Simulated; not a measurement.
Results of a calculation; reference values are marked as such.
Isoelectronic series with 16 electrons, each ion in its NIST ground configuration. Code: a radial shooting solver on a logarithmic mesh with Libxc functionals. Model: Dirac Kohn-Sham, PBE, spin-unpolarised, spherical densities, point nucleus; open shells fill j = l - 1/2 first. Total energies (hartree) and orbital eigenvalues (eV):

ion,configuration,E (hartree),3p3/2,3p1/2,3s1/2
S,[Ne] 3s2 3p4,-399.04893,-6.9707,-7.0544,-17.2435
Sc5+,[Ne] 3s2 3p4,-756.30054,-102.9674,-103.6003,-125.8502
Fe10+,[Ne] 3s2 3p4,-1233.65068,-278.5151,-280.7051,-315.2046
Ga15+,[Ne] 3s2 3p4,-1832.67198,-531.0741,-536.6142,-583.5819
Kr20+,[Ne] 3s2 3p4,-2555.63585,-860.3628,-872.0883,-931.8231
Nb25+,[Ne] 3s2 3p4,-3405.41691,-1266.588,-1288.664,-1361.547
Pd30+,[Ne] 3s2 3p4,-4385.53330,-1750.180,-1788.431,-1874.933
Sb35+,[Ne] 3s2 3p4,-5500.22731,-2311.721,-2374.015,-2474.704
Ba40+,[Ne] 3s2 3p4,-6754.5780,-2951.924,-3048.625,-3164.181
Pm45+,[Ne] 3s2 3p4,-8154.6506,-3671.621,-3816.138,-3947.371
Dy50+,[Ne] 3s2 3p4,-9707.6936,-4471.760,-4681.216,-4829.088
Lu55+,[Ne] 3s2 3p4,-11422.4017,-5353.406,-5649.466,-5815.124
Os60+,[Ne] 3s2 3p4,-13309.2710,-6317.741,-6727.667,-6912.481
Tl65+,[Ne] 3s2 3p4,-15381.0882,-7366.064,-7924.058,-8129.678
Rn70+,[Ne] 3s2 3p4,-17653.6208,-8499.789,-9248.771,-9477.200
Pa75+,[Ne] 3s2 3p4,-20146.6176,-9720.441,-10714.42,-10968.13
Cm80+,[Ne] 3s2 3p4,-22885.3100,-11029.65,-12337.03,-12619.10
Md85+,[Ne] 3s2 3p4,-25902.7602,-12429.13,-14137.36,-14451.73
Sg90+,[Ne] 3s2 3p4,-29243.7269,-13920.64,-16143.24,-16495.07

Cost: 19 timed runs behind this needed 0.07 to 0.08 s of wall time each (median 0.07 s), on one thread (processor not recorded).
